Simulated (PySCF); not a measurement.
Work out the structure from these simulated measurements.

Formula: C8H14O2Si2.

| Quantity | Value |
| --- | --- |
| Rotational structure | rotational constants A, B, C: 1.268, 0.353, 0.316 GHz [PBE0-D3(BJ)/def2-SVP] |
| 1H NMR | chemical shifts (computed TMS as zero) by class: 6.04 (1 H), 5.03 (1 H), 4.97 (1 H), 4.82 (1 H), 2.93 (1 H), 2.06 (3 H), 1.69 (1 H), 1.53 (1 H), 1.08 (1 H), 1.01 (1 H), 1.00 (1 H), 0.28 (1 H) ppm [GIAO KT3/pcSseg-1] |
| Triplet | lowest triplet excitation (Tamm–Dancoff): 4.21 eV [TDA CAM-B3LYP/def2-SVPD] |
| NMR, other nuclei | isotropic shieldings of nuclei other than C and H, by class: 230 (1 O), 268 (1 O), 368 (1 Si), 390 (1 Si) ppm [GIAO KT3/pcSseg-1] |
| 13C NMR | chemical shifts (computed TMS as zero) by class: 132.1 (1 C), 108.4 (1 C), 100.4 (1 C), 75.8 (1 C), 27.5 (1 C), 12.9 (1 C), 9.7 (1 C), 7.3 (1 C) ppm [GIAO KT3/pcSseg-1] |
| Dipole | 0.71 D [CAM-B3LYP/def2-SVPD] |
| UV, first state | lowest singlet excitation: 5.73 eV (216 nm, f = 0.001) [TDDFT CAM-B3LYP/def2-SVPD] |

Electronic properties: PySCF, gas phase, density fitting. Levels stand in brackets. NMR shifts are as computed; neighbouring signals can stand in another order in a measured spectrum. Isolated species at its PBE0-D3(BJ)/def2-SVP geometry (one conformer only). NMR classes are plain means over equivalent atoms (diastereotopic ones count apart unless rotation or inversion swaps them), as if these changed places fast.

Question: Give a SMILES that accounts for the data.

Answer: Numbering: `[CH2:1]=[CH:2][CH2:3][Si@@:4]1([OH:5])[CH2:6][CH2:7][Si@H:8]([C:9]#[C:10][CH3:11])[O:12]1`. Its formula, C8H14O2Si2, gives 4 degrees of unsaturation: 1 ring and 3 π bonds in the structure found. 8 carbons fall into 8 classes; from least to most shielded: alkene CH carbon [C2] (132.1 ppm), terminal =CH2 carbon [C1] (108.4 ppm), alkyne carbon [C10] (100.4 ppm), alkyne carbon [C9] (75.8 ppm), chain sp3 carbon bound to silicon [C3] (27.5 ppm), ring sp3 carbon bound to silicon [C7] (12.9 ppm), ring sp3 carbon bound to silicon [C6] (9.7 ppm), propargylic carbon [C11] (7.3 ppm). Hydrogen classes from least to most shielded: 1 H on an alkene CH carbon, C2 (6.04 ppm), 1 H on a terminal =CH2 carbon, C1 (5.03 ppm), 1 H on a terminal =CH2 carbon, C1 (4.97 ppm), 1 H on an oxygen-bound silicon, Si8 (4.82 ppm), 1 H on a silanol oxygen, O5 (2.93 ppm), 3 H on a propargylic carbon, C11 (2.06 ppm), 1 H on an sp3 carbon bound to silicon, C3 (1.69 ppm), 1 H on an sp3 carbon bound to silicon, C3 (1.53 ppm), 1 H on an sp3 carbon bound to silicon, C6 (1.08 ppm), 1 H on an sp3 carbon bound to silicon, C7 (1.01 ppm), 1 H on an sp3 carbon bound to silicon, C7 (1.00 ppm), 1 H on an sp3 carbon bound to silicon, C6 (0.28 ppm). The other shieldings belong to: 230 ppm, siloxane oxygen [O12]; 268 ppm, silanol oxygen [O5]; 368 ppm, oxygen-bound silicon [Si4]; 390 ppm, oxygen-bound silicon [Si8]. The optimised geometry has point group C1 and is an asymmetric top. Structure: `C=CC[Si@@]1(O)CC[Si@H](C#CC)O1`. The assignments are read from this structure; whether some other isomer fits the data as well wasn't checked. The mirror image fits equally.

Wall times with 26 atoms in the input: KT3/pcSseg-1 NMR shielding, 2.1 min; TDDFT CAM-B3LYP/def2-SVPD, 4.4 min; PBE0-D3(BJ)/def2-SVP geometry optimisation, 10 min. They ran on 2 threads of Intel Xeon Platinum 8175M. The times give a sense of scale, and aren't a controlled comparison. The hosts were shared with other jobs.
